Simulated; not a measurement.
Question: These are the eigenvalues of the occupied orbitals of an atom or ion with whole-number occupations (eV). Calculated with a radial shooting solver on a logarithmic mesh with Libxc functionals: scalar-relativistic Kohn-Sham, PBEsol, spin-polarised, spherical densities, point nucleus.

| orbital | eigenvalue |
|---|---|
| 1s down | -104213.0 |
| 1s up | -104213.0 |
| 2s down | -19154.70 |
| 2s up | -19154.70 |
| 2p down | -16133.88 |
| 2p up | -16133.88 |
| 3s up | -4753.505 |
| 3s down | -4753.494 |
| 3p up | -3905.348 |
| 3p down | -3905.336 |
| 3d up | -3120.602 |
| 3d down | -3120.593 |
| 4s up | -1168.144 |
| 4s down | -1168.137 |
| 4p up | -890.7540 |
| 4p down | -890.7478 |
| 4d up | -595.1615 |
| 4d down | -595.1550 |
| 4f up | -275.5933 |
| 4f down | -275.5828 |
| 5s up | -245.4759 |
| 5s down | -245.4361 |
| 5p up | -162.6097 |
| 5p down | -162.5498 |
| 5d up | -72.2683 |
| 5d down | -72.1761 |
| 6s up | -38.3752 |
| 6s down | -38.2028 |
| 6p up | -20.0590 |
| 6p down | -19.8471 |
| 5f up | -0.5213 |

Which element is it, and in what charge state? The configuration may be excited. Open shells, if any, are filled with parallel spins first.

Answer: Z = 88, radium, charge 0: Ra in [Rn] 5f2. The list shows which subshells hold electrons but not how many an open one holds; the 1s level, -3829.8 hartree, gives Z - s = 87.5 by -(Z - s)^2/2, which with screening and relativity narrows Z to a few neighbours, and the depths of the outer levels then fix element, charge and occupations together.

Time and hardware: the calculation behind this needed 1.1 s (wall time) on one thread (processor not recorded).
